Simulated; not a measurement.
All-electron atom: the fermium ion Fm69+ in [Ar] 3d10 4s2 4p1. All-electron calculation, scalar-relativistic Kohn-Sham, r2SCAN, spin-polarised, spherical densities, finite nucleus; open shells are filled with parallel spins first (spin-orbit coupling, left out, can overturn this in heavy ions); meta-GGA in the generalised Kohn-Sham scheme; Fermi nuclear charge, rms radius 5.89 fm (estimated from 0.836 A^(1/3) + 0.57 fm). Program: a radial shooting solver on a logarithmic mesh with Libxc functionals.

Unscreened Slater integrals over Kohn-Sham orbitals (hartree). They are taken over the spin-up orbitals.

\begin{tabular}{lr}
integral & value \\ \hline
F0(4p,4p) & 3.3680 \\
F2(4p,4p) & 1.7357 \\
F0(4p,4s) & 3.4509 \\
G1(4p,4s) & 2.2859 \\
F0(4p,3d) & 4.2427 \\
F2(4p,3d) & 1.2723 \\
G1(4p,3d) & 0.40994 \\
G3(4p,3d) & 0.42018 \\
F0(4p,3p) & 4.1750 \\
F2(4p,3p) & 1.3498 \\
G0(4p,3p) & 0.37404 \\
G2(4p,3p) & 0.44620 \\
F0(4s,4s) & 3.5457 \\
F0(4s,3d) & 4.4023 \\
G2(4s,3d) & 0.45124 \\
F0(4s,3p) & 4.3283 \\
G1(4s,3p) & 0.46231 \\
F0(3d,3d) & 7.4805 \\
F2(3d,3d) & 3.8447 \\
F4(3d,3d) & 2.4818 \\
F0(3d,3p) & 7.0205 \\
F2(3d,3p) & 3.3750 \\
G1(3d,3p) & 3.6684 \\
G3(3d,3p) & 2.4366 \\
F0(3p,3p) & 6.7645 \\
F2(3p,3p) & 3.3615 \\
\end{tabular}

Derived for the open shells (J is the average intra-shell exchange parameter used in DFT+U). 4p: J = F2/5 = 0.3471 hartree.

Timing: the run behind this took 0.15 s on one thread (processor not recorded).
